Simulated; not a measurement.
A rate constant, worked out

An elementary step of C$_{2}$H$_{4}$BrF, singlet (C₂H₄BrF (CC(F)Br) → C₂H₃F (C=CF) + HBr; Br–C, C–H broken or loosened, Br–H formed or tightened). The start structure is the reactant molecule, and the electronic barrier above it is 2.489 eV by CCSD(T) at an estimated basis limit (MP2 extrapolated from triple and quadruple zeta, plus CCSD(T) − MP2 in triple zeta). Computed with an electronic-structure code (basis: def2-TZVPP and def2-QZVPP); correlated methods freeze the cores. Filled d shells of the heavier atoms are correlated. The def2 sets are not built for correlating such inner shells, so the correlated values are less sure here. Extrapolation: Hartree–Fock as exp(−7.88 √X), correlation as X^−2.97. Harmonic wavenumbers at PBE0-D4/def2-TZVP, in cm⁻¹:

Start: 252, 285, 313, 462, 616, 918, 1021, 1133, 1148, 1272, 1368, 1411, 1470, 1476, 3062, 3123, 3145, 3168.

Saddle: 1208i, 119, 280, 360, 450, 505, 922, 963, 1063, 1233, 1279, 1310, 1422, 1486, 1680, 3142, 3232, 3247.

(1) Work out the transition-state-theory rate constant at 800 K from these numbers alone (harmonic vibrations; rotation, path degeneracy and anharmonicity left out), and the Wigner tunnelling factor. Use 1 cm⁻¹ = 1.2398 × 10⁻⁴ eV and k_B = 8.617 × 10⁻⁵ eV/K.

No T1 diagnostic of these runs exceeds 0.022.

## Answers

(1) Zero-point energies, half the sums: start 25643/2 cm⁻¹ = 1.5897 eV; saddle, real modes only, 22693/2 cm⁻¹ = 1.4068 eV.
Barrier with zero-point energy: 2.489 + 1.4068 − 1.5897 = 2.3061 eV.
k_BT = 0.06894 eV, so the barrier is 33.45 k_BT.
Vibrational partition functions from the zero-point level, ln q = −Σ ln(1 − exp(−hν/k_BT)): start 4.841, saddle 5.519.
k = (k_BT/h) exp(ln q‡ − ln q) exp(−E0/k_BT), with log₁₀(k_BT/h in s⁻¹) = 13.22: log₁₀ k = 13.22 + (0.678 − 33.45)/2.3026 = -1.01, so k ≈ 9.8 × 10^(-2) s⁻¹.
Wigner factor: 1 + (hν‡/k_BT)²/24 = 1 + (2.17)²/24 = 1.20. A change of 1 kcal/mol (0.043 eV) in the barrier would change k by a factor of 1.9 at this temperature.

For scale, one of the runs: CCSD(T)/def2-TZVPP, 197 basis functions, launched by `dft run in.yaml --threads 4 --pin off --events-out ev --progress --plain --max-ram 9574MiB`. Hardware: 4 CPU threads of an Intel Xeon Platinum 8259CL, shared host. Wall time 64 s; peak host memory 2.6 GiB.
